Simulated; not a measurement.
A set of 12 reactions (ligand exchange), with CCSD(T)/CBS values in kJ/mol:

| reaction | ΔE |
| --- | --- |
| `O/C=N/[CH2][AlH2]` + `NB(O)F` → `OB(F)[NH][AlH2]` + `C/N=C/O` | -120.1 |
| `[Cl][GeH]1[NH]C[O]1` + NH₃ → `[NH2][GeH]1[NH]C[O]1` + HCl | 52.4 |
| `N[Si](N)([SiH3])[SiH3]` + `[SiH3]P` → `[SiH3]P[SiH3]` + `N[SiH](N)[SiH3]` | -32.3 |
| `C[SiH2]S[SiH2]Cl` + `[NH2][SnH3]` → `C[SiH2][NH][SnH3]` + `S[SiH2]Cl` | 1.7 |
| `CN[SiH2]CN` + H₂S → `NC[SiH2]S` + CH₃NH₂ | -10.9 |
| `O[SiH2][SiH2][GeH3]` + `N=C(N)S` → `N=C(S)N[SiH2]O` + `[SiH3][GeH3]` | -60.7 |
| `[SH][Ge][Br]` + CH₃OH → `C[O][Ge][SH]` + HBr | 48.4 |
| `SBS` + `N[SiH](O)F` → `O[SiH](F)NBS` + H₂S | -31.4 |
| `[BH2][GaH][CH3]` + `C[NH][ZnH]` → `B[N](C)[ZnH]` + `[CH3][GaH2]` | -175.6 |
| `CBO[SiH](O)F` + NH₃ → `CBO[SiH](N)F` + H₂O | 44.9 |
| `[BH2][GeH2][Br]` + PH₃ → `[BH2][GeH2][PH2]` + HBr | 55.9 |
| `O[B]([GeH3])CCl` + `C[SiH2]N` → `C[SiH2][NH][GeH3]` + `OBCCl` | -32.5 |

Program: an electronic-structure code. Geometries: PBE0-D4/def2-TZVP. ΔE: electronic, gas phase. CCSD(T)/CBS adds triple-zeta CCSD(T) − MP2 to the extrapolated MP2 energy (def2 sets, frozen cores). This one scheme is used for every species. Double bonds are as drawn, so ΔE can hold a change between cis and trans. DFT in def2-TZVPP. B3LYP here is the variant with VWN-RPA as its local correlation; programs differ in this. def2 core potentials past Kr. For Br, Ga, Ge, Sn outer-core shells are correlated without core-valence functions, which leaves a few kJ/mol of doubt a bond. Scalar relativity is left out up to krypton. Each species was taken in one conformer, which may not be the lowest.

(1) Give the mean, mean absolute and largest difference (level minus CCSD(T)/CBS, kJ/mol) for: PBE-D4, PBE0-D4, B3LYP-D4, ωB97M-V, B2PLYP, B3LYP, HF/def2-TZVPP, MP2/def2-TZVPP, SCS-MP2/def2-TZVPP, CCSD/def2-TZVPP, CCSD(T)/def2-TZVPP, HF/def2-QZVPP, MP2/def2-QZVPP, CCSD/CBS(def2). (Estimate.)

The largest T1 diagnostic in the set is 0.016, for `B[N](C)[ZnH]` (customary mark 0.02).

CCSD(T)/CBS is a level of theory with its own doubt, and the functionals carry their triple-zeta basis error, so these figures describe this set and don't rank the functionals.

Answers

(1) Computed: 
```csv
level,mean,mean absolute,largest
PBE-D4,5.2,8.0,19.8
PBE0-D4,4.0,5.8,13.9
B3LYP-D4,1.4,2.4,5.4
ωB97M-V,0.1,2.5,-7.0
B2PLYP,0.0,2.2,-5.2
B3LYP,2.2,2.8,5.6
HF/def2-TZVPP,-0.9,9.6,25.9
MP2/def2-TZVPP,-2.6,3.8,-11.2
SCS-MP2/def2-TZVPP,-2.8,4.8,-9.0
CCSD/def2-TZVPP,-1.3,3.2,-4.4
CCSD(T)/def2-TZVPP,-1.5,2.7,-6.6
HF/def2-QZVPP,-1.5,10.1,25.8
MP2/def2-QZVPP,-1.9,3.1,-7.6
CCSD/CBS(def2),0.2,1.5,3.4
```

Wall-clock times of runs on species here (2 to 15 atoms): PBE-D4/def2-TZVPP single point (45 runs), 0.2 to 7.5 s each on 2 to 4 threads, plus one NVIDIA H100 GPU for 3 of the runs; B97M-V/def2-TZVPP single point (32 runs), 0.55 to 15 s each on 2 to 4 threads; MP2/def2-QZVPP single point (33 runs), 3.9 to 85 s each on 2 to 4 threads, plus one NVIDIA H100 GPU for 3 of the runs; PBE0-D4/def2-TZVP vibrational analysis (32 runs), 0.8 s to 3.7 min each on 2 to 4 threads. They ran on various AMD EPYC, Arm Neoverse and Intel Xeon processors (where recorded). Some hosts and some GPUs were shared with other jobs. The program was a development build.
